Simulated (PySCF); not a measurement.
Isomers of C7H8ClFSi, one GFN2-xTB conformer each. Single-point energies are computed at PBE0/pcSseg-1 (PySCF, gas phase, no added dispersion term), electronic only.

Question: Rank them by PBE0/pcSseg-1 energy, lowest first (kcal/mol).
A. `[CH:1]#[C:2][C@@:3]1([Cl:4])[C:5]([SiH2:6][F:7])=[CH:8][C@H:9]1[CH3:10]` with C3–C5–Si6–F7 167°
B. `[CH2:1]=[C:2]([Cl:3])[C:4]#[C:5][Si@@H:6]([F:7])/[CH:8]=[CH:9]/[CH3:10]` with C5–Si6–C8–C9 57°
C. `[CH2:1]=[C:2]([CH3:3])[Si@@H:4]1[CH:5]=[C:6]([F:7])[C:8]([Cl:9])=[CH:10]1` with C1–C2–Si4–C5 51°
D. `[CH:1]#[C:2][Si@:3]1([F:4])[CH2:5][CH2:6][CH:7]=[C:8]([Cl:9])[CH2:10]1` with C2–Si3–C5–C6 -76°, Si3–C5–C6–C7 -54°, C5–C6–C7–C8 33°, C7–C8–C10–Si3 -3°
E. `[F:1][CH2:2][c:3]1[cH:4][cH:5][cH:6][c:7]([SiH3:8])[c:9]1[Cl:10]` with F1–C2–C3–C4 0°

Answer: D (0.0), E (10.7), B (27.2), C (39.5), A (48.4).

As drawn, the highest has a four-membered ring, which the lowest lacks. GFN2-xTB itself gives, in the same order: 21.2, 0.0, 35.6, 55.3, 27.6. GFN2-xTB puts FCc1cccc([SiH3])c1Cl lowest instead; measured from each level's own lowest isomer, the values differ by up to 21.2 kcal/mol (C#C[Si@]1(F)CCC=C(Cl)C1: 21.2 against 0.0).

Q: Which frontier levels, dipoles and rotational constants go with these structures?

A: 
| SMILES | HOMO (eV, PBE0/pcSseg-1) | LUMO (eV) | dipole (D) | A, B, C (MHz) |
| --- | --- | --- | --- | --- |
| C#C[Si@]1(F)CCC=C(Cl)C1 | -7.14 | -0.58 | 2.51 | 1487, 582.1, 554.7 |
| FCc1cccc([SiH3])c1Cl | -7.38 | -0.93 | 1.04 | 1529, 735.2, 501.0 |
| C=C(Cl)C#C[Si@@H](F)/C=C/C | -7.39 | -1.59 | 1.61 | 1236, 404.8, 323.7 |
| C=C(C)[Si@@H]1C=C(F)C(Cl)=C1 | -6.88 | -1.80 | 3.18 | 1966, 533.1, 485.6 |
| C#C[C@@]1(Cl)C([SiH2]F)=C[C@H]1C | -7.92 | -1.09 | 1.95 | 1255, 684.1, 619.5 |

Time and hardware: 5 timed runs behind this (PBE0/pcSseg-1 NMR shielding; inputs of 18 atoms) took 85 s to 1.9 min of wall time each (median 95 s), on one thread of Arm Neoverse N1. The hosts were shared with other jobs.
